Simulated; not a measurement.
Total energies of RhCl porphine (C20H12ClN4Rh) from the program at r2SCAN-D4/def2-TZVP, gas phase (1 Eh = 27.2114 eV = 2625.5 kJ/mol). The reference geometry is relaxed at r2SCAN-D4/def2-SVP.

```tsv
atom	x (Å)	y (Å)	z (Å)
C1	-4.010	-1.323	0.746
C2	-4.284	-0.164	0.077
C3	-3.016	0.449	-0.235
C4	-2.863	1.643	-0.931
C5	-1.653	2.254	-1.241
C6	-1.519	3.496	-1.963
C7	-0.182	3.745	-2.080
C8	0.505	2.656	-1.430
C9	1.887	2.528	-1.344
C10	2.572	1.491	-0.720
C11	4.008	1.383	-0.641
C12	4.282	0.225	0.029
C13	3.014	-0.377	0.361
C14	2.861	-1.584	1.034
C15	1.650	-2.182	1.367
C16	1.517	-3.436	2.068
C17	0.180	-3.686	2.184
C18	-0.508	-2.585	1.553
C19	-1.889	-2.471	1.444
C20	-2.574	-1.420	0.844
N21	-1.990	-0.321	0.260
N22	0.406	-1.672	1.082
N23	1.986	0.421	-0.085
N24	-0.409	1.772	-0.908
H25	-4.708	-2.058	1.147
H26	-5.255	0.254	-0.188
H27	-3.774	2.145	-1.266
H28	-2.356	4.092	-2.328
H29	0.313	4.589	-2.561
H30	2.490	3.312	-1.811
H31	4.706	2.112	-1.052
H32	5.253	-0.198	0.285
H33	3.773	-2.111	1.325
H34	2.354	-4.037	2.423
H35	-0.315	-4.536	2.653
H36	-2.490	-3.280	1.866
Rh37	0.000	0.001	0.002
Cl38	0.038	-1.127	-1.965
```

```tsv
state	geometry	energy (Eh)
charge 0 singlet	reference	-1559.15243
charge 1 doublet	reference	-1558.89344
charge -1 doublet	reference	-1559.22009
charge 0 triplet	relaxed at r2SCAN-D4/def2-SVP	-1559.12180
free C atom (triplet)	–	-37.83292
free N atom (quartet)	–	-54.58101
free H atom (doublet)	–	-0.49993
free Rh atom (quartet)	–	-110.52386
free Cl atom (doublet)	–	-460.11688
```

In the def2 sets Rh takes a core potential; there is no spin–orbit coupling. Single mean-field runs in def2-TZVP are fitted with def2-universal-jkfit.

(1) Work out the vertical ionisation energy to the doublet.

(2) Work out the vertical electron affinity, to the doublet.

(3) Give the fundamental gap IE − EA, the Mulliken electronegativity (IE + EA)/2 and the hardness (IE − EA)/2.

(4) Which of the charge 0 states is lowest, and how far above it are the others?

(5) What is the binding energy per atom against free atoms?

(1) E(charge 1 doublet) − E(charge 0 singlet) = -1558.89344 − (-1559.15243) = 0.25899 Eh = 7.05 eV. For comparison, −ε of the highest occupied level is 5.36 eV at this level, 1.69 eV less.

(2) E(charge 0 singlet) − E(charge -1 doublet) = -1559.15243 − (-1559.22009) = 0.06766 Eh = 1.84 eV. The basis lacks diffuse functions, which makes affinities too small.

(3) From the values in Eh: IE − EA = 0.25899 − 0.06766 = 0.19133 Eh = 5.21 eV; (IE + EA)/2 = 4.44 eV; (IE − EA)/2 = 2.60 eV. The HOMO–LUMO gap of the same run is 1.67 eV, 3.54 eV smaller than the fundamental gap.

(4) The singlet. triplet: -1559.12180 − (-1559.15243) = 0.03063 Eh = 80.4 kJ/mol. A quintet, which d6 allows, wasn't run and may lie lower.

(5) Atoms: 20 × (-37.83292) + 4 × (-54.58101) + 12 × (-0.49993) + 1 × (-110.52386) + 1 × (-460.11688) = -1551.62234 Eh. Binding: -1551.62234 − (-1559.15243) = 7.53009 Eh = 204.90 eV, or 5.39 eV for each of 38 atoms (no zero-point energy, no counterpoise term).

The restricted singlet is unstable towards broken spin symmetry in Hartree–Fock (as tested in another run); at r2SCAN-D4/def2-TZVP this wasn't settled. At r2SCAN-D4/def2-TZVP the gap within one spin of the charge 1 doublet nearly closes, so an electron or hole may be smeared out by delocalisation error. At r2SCAN-D4/def2-TZVP the highest occupied level of the charge -1 doublet lies above zero (up to 0.03 eV). By energy differences its removal costs 1.84 eV (vertical, to the charge 0 singlet, at r2SCAN-D4/def2-TZVP); self-interaction error and the lack of diffuse functions both raise the level.

Run times: 4 timed runs behind this (r2SCAN-D4/def2-TZVP single point; inputs of 38 atoms) needed 10 to 21 s of wall time each, on one NVIDIA H100 GPU, with 2 threads of AMD EPYC 7R13. Launch command: `dft run in.yaml --threads 2 --pin off --events-out ev --progress --plain --max-ram 22528MiB --backend cuda --devices 0, --max-vram 18GiB`. The hosts and some GPUs were shared, so the times are rough. The program was a development build.
